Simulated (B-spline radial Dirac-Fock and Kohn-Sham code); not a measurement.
# Magnetic form factor of the 5d shell of Fr¹⁰⁺

System: francium as Fr¹⁰⁺, [Xe] 4f14 5d9.

Method: relativistic Hartree-Fock (Dirac-Fock) wave functions, averaged over the configuration. Computed with a radial B-spline solver. ⟨j_K⟩ is the integral of the 5d radial density with the spherical Bessel function j_K(4πsr), s = sin θ/λ.

| s (Å⁻¹) | ⟨j0⟩ | ⟨j2⟩ | ⟨j4⟩ |
| --- | --- | --- | --- |
| 0 | 1.0000 | 0.0000 | 0.0000 |
| 0.08 | 0.9500 | 0.0198 | 0.0001 |
| 0.09 | 0.9371 | 0.0249 | 0.0002 |
| 0.1 | 0.9229 | 0.0304 | 0.0003 |
| 0.12 | 0.8906 | 0.0428 | 0.0007 |
| 0.14 | 0.8538 | 0.0568 | 0.0013 |
| 0.17 | 0.7911 | 0.0799 | 0.0026 |
| 0.19 | 0.7454 | 0.0963 | 0.0040 |
| 0.23 | 0.6474 | 0.1298 | 0.0079 |
| 0.27 | 0.5450 | 0.1621 | 0.0139 |
| 0.31 | 0.4432 | 0.1908 | 0.0219 |
| 0.37 | 0.3009 | 0.2228 | 0.0375 |
| 0.43 | 0.1803 | 0.2388 | 0.0563 |
| 0.5 | 0.0742 | 0.2366 | 0.0797 |
| 0.59 | -0.0070 | 0.2066 | 0.1067 |
| 0.69 | -0.0386 | 0.1529 | 0.1255 |
| 0.81 | -0.0282 | 0.0852 | 0.1283 |
| 0.95 | 0.0049 | 0.0262 | 0.1086 |
| 1.11 | 0.0331 | -0.0056 | 0.0719 |
| 1.3 | 0.0403 | -0.0085 | 0.0314 |
| 1.52 | 0.0273 | 0.0055 | 0.0041 |

Radial moments of the shell: ⟨r²⟩ = 1.084, ⟨r⁴⟩ = 1.727, ⟨r⁶⟩ = 3.789 in powers of bohr.
